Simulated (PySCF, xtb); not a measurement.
C3H7BeBr, SMILES [Br][Be][CH](C)C. Other conformers were not sampled.

Harmonic wavenumbers (cm⁻¹) from GFN2-xTB run with xtb at its own minimum, in rising order: 44, 67, 216, 236, 240, 259, 368, 425, 909, 945, 966, 997, 1010, 1094, 1170, 1269, 1306, 1415, 1429, 1504, 1515, 1515, 1521, 2859, 2984, 2987, 3015, 3020, 3026, 3027.

### Question
What does PBE0-D3(BJ)/def2-SVP (PySCF) give at its own minimum? (Estimate from the structure and the level; the computed values follow.)

### Answer
81, 110, 234, 245, 273, 378, 396, 451, 881, 914, 961, 984, 1027, 1099, 1182, 1267, 1303, 1381, 1399, 1455, 1473, 1473, 1483, 2999, 3025, 3025, 3105, 3107, 3129, 3129. Paired by order, the mean absolute difference is 42 cm⁻¹ and the zero-point energies are 59.1 and 60.0 kcal/mol.
